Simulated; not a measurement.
Relaxations of different proposals for one formula. C3H9Si, drawn as [CH2][SiH](C)C. Multiplicity 2 throughout.

Start A:

```xyz
13

C     -0.1755     1.8866     0.3265
Si    -0.0900     0.2339    -0.4908
C     -1.4114    -0.9330     0.2519
C      1.6063    -0.5880    -0.1818
H     -0.4688     2.7801    -0.1955
H      0.0363     2.0324     1.3717
H     -0.3177     0.3712    -1.9386
H     -1.2542    -1.0737     1.3171
H     -1.3795    -1.9090    -0.2213
H     -2.4110    -0.5307     0.1132
H      2.4165     0.0189    -0.5781
H      1.6600    -1.5638    -0.6543
H      1.7891    -0.7249     0.8798
```
Charge 0, spin multiplicity 2.

Level of theory: PBE0/def2-TZVP, unrestricted.

|  | start | first stationary point | final structure | point group; torsions C3-Si2-C4-H11, C4-Si2-C3-H8 (°) | ΔE (kcal/mol) |
|---|---|---|---|---|---|
| A | torsions set: C3-Si2-C4-H11 = 180 deg, C4-Si2-C3-H8 = 60 deg | minimum | same bonds | C1; 179, 60 | 0.0 |
| B | reference geometry (rough xTB geometry) | minimum | same bonds | Cs; 180, -60 | 0.0 |
| C | torsions set: C3-Si2-C4-H11 = -60 deg, C4-Si2-C3-H8 = 0 deg | minimum | same bonds | Cs; -60, -60 | 0.0 |
| D | torsions set: C3-Si2-C4-H11 = 90 deg, C4-Si2-C3-H8 = 0 deg | minimum | same bonds | Cs; 60, -60 | 0.0 |
| E | torsions set: C3-Si2-C4-H11 = 120 deg, C4-Si2-C3-H8 = 90 deg | minimum | same bonds | Cs; 180, 60 | 0.0 |

ΔE is the electronic energy of the final structure above the lowest one found. Bonds are judged by distance (1.2 times the sum of covalent radii, 1.32 for bridging hydrogen, 1.5 where pieces are held stiffly; atoms across a flat four-ring of two O, N, S or halogen bridges, and doubly bridged s-block atoms, are not joined). These are local relaxations, not a global search.
